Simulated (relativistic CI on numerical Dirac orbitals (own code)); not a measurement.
Line list: Electric-dipole lines, Rn¹⁵⁺

Calculated at this level of theory: Dirac-Coulomb-Breit CI, orbitals from a KLI potential per configuration, model QED (radiative potential, 1s self-energy scaled to tabulated hydrogen-like ionisation energies), unscaled Slater integrals (own radial code, finite nucleus).

CI space (outside the closed core [Kr] 4d10 4f14): 5s²5p⁶5d³, 5s²5p⁶5d²5f, 5s²5p⁵5d⁴, 5s²5p⁶5d²6s, 5s²5p⁶5d²6p, 5s²5p⁶5d²5g, 5s5p⁶5d⁴, 5s²5p⁶5d5f6s, 5s²5p⁶5d6s6p, 5s²5p⁶5d²6d, 5s²5p⁶5d5f², 5s²5p⁶5f³, 5s²5p⁶5f²6s, 5s²5p⁶5f²6p, 5s²5p⁶5f²5g, 5s²5p⁶5d6s², 5s²5p⁶5f6s², 5s²5p⁶6s²6p, 5s²5p⁶5g6s², 5s²5p⁶5d5f6p, 5s²5p⁶5f6s6p, 5s²5p⁶5f6p², 5s²5p⁶5f5g6p, 5s²5p⁶5d6p², 5s²5p⁶6s6p², 5s²5p⁶6p³, 5s²5p⁶5g6p², 5s²5p⁶5d5g², 5s²5p⁶5f5g², 5s²5p⁶5g²6s, 5s²5p⁶5g²6p, 5s²5p⁶5g³. Double excitations out of closed p, d and f shells are left out; levels of such configurations are missing from the list, as are those of other unlisted configurations, and high levels can miss mixing partners. These lack a partner that the ground configuration has and come out too high: 5s²5p⁶5d²6d.

```
λ vac (Å)                   Lower                      Upper   A (s⁻¹)  log gf  S velocity/length
   114.92     5s²5p⁶5d³ ⁴F3/2 [1]   5s²5p⁶5d²5f ⁴F°5/2 [190]  4.43e+10   -0.28               0.79
   118.79     5s²5p⁶5d³ ⁴F5/2 [2]   5s²5p⁶5d²5f ²F°7/2 [197]  5.00e+10   -0.07               0.70
   119.45     5s²5p⁶5d³ ⁴F5/2 [2]   5s²5p⁶5d²5f ⁴F°7/2 [195]  2.39e+10   -0.39               0.71
   119.75     5s²5p⁶5d³ ⁴F5/2 [2]   5s²5p⁶5d²5f ⁴F°5/2 [190]  7.76e+10    0.00               0.85
   119.94     5s²5p⁶5d³ ⁴F5/2 [2]   5s²5p⁶5d²6p ²G°7/2 [189]  8.63e+10    0.17               0.73
   120.06     5s²5p⁶5d³ ⁴F5/2 [2]   5s²5p⁶5d²6p ⁴F°3/2 [187]  1.86e+11    0.21               0.77
   120.85     5s²5p⁶5d³ ⁴F7/2 [4]   5s²5p⁶5d²5f ²F°7/2 [197]  9.58e+10    0.22               0.76
   121.27     5s²5p⁶5d³ ⁴P3/2 [3]   5s²5p⁶5d²5f ⁴F°5/2 [190]  5.83e+10   -0.11               0.67
   121.39     5s²5p⁶5d³ ²G9/2 [6]   5s²5p⁶5d²5f ²F°7/2 [197]  8.40e+10    0.17               0.69
   121.53     5s²5p⁶5d³ ⁴F7/2 [4]   5s²5p⁶5d²5f ⁴F°7/2 [195]  3.67e+10   -0.19               0.87
   121.58     5s²5p⁶5d³ ⁴P3/2 [3]   5s²5p⁶5d²6p ⁴F°3/2 [187]  7.76e+10   -0.16               0.87
   121.65     5s²5p⁶5d³ ⁴F7/2 [4]     5s²5p⁵5d⁴ ²F°5/2 [192]  3.72e+10   -0.31               0.73
   121.70     5s²5p⁶5d³ ⁴P3/2 [3]   5s²5p⁶5d²6p ²F°5/2 [186]  9.83e+10    0.12               0.74
   121.85     5s²5p⁶5d³ ⁴F7/2 [4]   5s²5p⁶5d²5f ⁴F°5/2 [190]  1.83e+11    0.39               0.78
   122.08     5s²5p⁶5d³ ²G9/2 [6]   5s²5p⁶5d²5f ⁴F°7/2 [195]  9.05e+10    0.21               0.90
   122.08     5s²5p⁶5d³ ⁴F7/2 [4]   5s²5p⁶5d²5f ⁴F°9/2 [188]  1.42e+11    0.50               0.73
   122.11     5s²5p⁶5d³ ²G9/2 [6]   5s²5p⁶5d²6p ²H°9/2 [194]  2.89e+10   -0.19               0.72
   122.35     5s²5p⁶5d³ ²G9/2 [6]   5s²5p⁶5d²5f ²F°7/2 [191]  3.34e+10   -0.22               0.91
   122.61     5s²5p⁶5d³ ⁴P1/2 [5]   5s²5p⁶5d²6p ⁴F°3/2 [187]  6.88e+10   -0.21               0.65
   122.63     5s²5p⁶5d³ ²G9/2 [6]   5s²5p⁶5d²5f ⁴F°9/2 [188]  2.03e+11    0.66               0.70
   123.02     5s²5p⁶5d³ ⁴P1/2 [5]   5s²5p⁶5d²6p ²D°3/2 [184]  1.39e+11    0.10               0.74
   123.03     5s²5p⁶5d³ ⁴P3/2 [3]     5s²5p⁵5d⁴ ⁴P°1/2 [178]  2.51e+11    0.06               0.68
   125.01     5s²5p⁶5d³ ⁴F5/2 [2]   5s²5p⁶5d²6p ⁴D°3/2 [163]  9.96e+10   -0.03               0.74
   125.16     5s²5p⁶5d³ ⁴F5/2 [2]     5s²5p⁵5d⁴ ²F°5/2 [161]  8.82e+10    0.09               0.70
   125.17     5s²5p⁶5d³ ⁴F5/2 [2]   5s²5p⁶5d²6p ²F°7/2 [160]  1.89e+10   -0.45               0.76
   125.93     5s²5p⁶5d³ ⁴F3/2 [1]   5s²5p⁶5d²6p ⁴D°1/2 [121]  1.54e+11   -0.13               0.75
   126.45     5s²5p⁶5d³ ²G7/2 [8]   5s²5p⁶5d²5f ²F°7/2 [197]  4.60e+10   -0.05               0.68
   127.03     5s²5p⁶5d³ ⁴F3/2 [1]     5s²5p⁵5d⁴ ²P°1/2 [114]  9.59e+10   -0.33               0.70
   127.32     5s²5p⁶5d³ ²G7/2 [8]     5s²5p⁵5d⁴ ²F°5/2 [192]  9.80e+10    0.16               0.62
   127.38     5s²5p⁶5d³ ⁴F9/2 [9]   5s²5p⁶5d²5f ²F°7/2 [197]  1.48e+11    0.46               0.63
   127.45     5s²5p⁶5d³ ⁴F7/2 [4]     5s²5p⁵5d⁴ ²F°5/2 [161]  1.78e+11    0.41               0.68
   127.46     5s²5p⁶5d³ ⁴F7/2 [4]   5s²5p⁶5d²6p ²F°7/2 [160]  6.85e+10    0.13               0.77
   127.71     5s²5p⁶5d³ ⁴F5/2 [2]     5s²5p⁵5d⁴ ⁴F°3/2 [139]  7.32e+10   -0.15               0.62
   127.79     5s²5p⁶5d³ ²G7/2 [8]   5s²5p⁶5d²5f ⁴F°9/2 [188]  2.93e+10   -0.14               0.74
   128.06     5s²5p⁶5d³ ²G9/2 [6]   5s²5p⁶5d²6p ²F°7/2 [160]  7.04e+10    0.14               0.76
   128.07     5s²5p⁶5d³ ²G9/2 [6]   5s²5p⁶5d²5f ⁴G°9/2 [159]  2.86e+10   -0.15               0.80
   128.29     5s²5p⁶5d³ ⁴F5/2 [2]     5s²5p⁵5d⁴ ²F°7/2 [134]  2.65e+10   -0.28               0.76
   128.45     5s²5p⁶5d³ ²G9/2 [6]   5s²5p⁶5d²5f ²G°9/2 [157]  2.12e+10   -0.28               0.75
   128.70     5s²5p⁶5d³ ⁴F9/2 [9]   5s²5p⁶5d²6p ²G°7/2 [189]  6.04e+10    0.08               0.60
   129.61     5s²5p⁶5d³ ⁴F3/2 [1]    5s²5p⁶5d²6p ⁴F°3/2 [97]  7.19e+10   -0.14               0.87
   130.70     5s²5p⁶5d³ ⁴F7/2 [4]     5s²5p⁵5d⁴ ²F°7/2 [134]  2.22e+10   -0.34               0.61
   131.32     5s²5p⁶5d³ ²G9/2 [6]     5s²5p⁵5d⁴ ²F°7/2 [134]  2.92e+10   -0.22               0.39
   132.18     5s²5p⁶5d³ ²G9/2 [6]   5s²5p⁶5d²6p ⁴G°7/2 [130]  3.36e+10   -0.15               0.63
   135.89     5s²5p⁶5d³ ²G9/2 [6]  5s²5p⁶5d²5f ⁴I°11/2 [117]  1.63e+10   -0.27               0.60
   366.29  5s²5p⁶5d²6s ⁴F5/2 [21]   5s²5p⁶5d²5f ⁴F°7/2 [195]  8.89e+09    0.16               0.89
```

Terms are leading LS components. Brackets give the number of a level in order of energy, since labels repeat. The list gives strong lines, with weight on those to low levels, among the lowest 200 of 1964 levels, so that lines to higher ones, which can be the strongest, are missing. Levels whose partners in the same complex of configurations lie outside the list can be far off, and so can their lines. Rates are taken at the computed energies, electric ones in the length gauge. A velocity-to-length ratio far from 1 marks an uncertain rate.

At this charge energies of transitions that change n are usually good to better than 1 %, and those within a shell (Δn = 0) to a few per cent. Terms inside the open d or f shell come out 10 to 20 % too wide with unscaled integrals. Levels and lines within the n = 5 or 6 shells can be off by up to 10 % or somewhat more, and those that change n by about 2 %, since core polarisation is missing.

LS names give the leading component of a level, which can be under half, so a name can repeat, a term be missing and a line seem to break the LS rules.

Timing: the calculation behind this took 2.5 s (wall time) on one thread of Intel Xeon 6975P-C (Granite Rapids). The host was shared with other jobs.
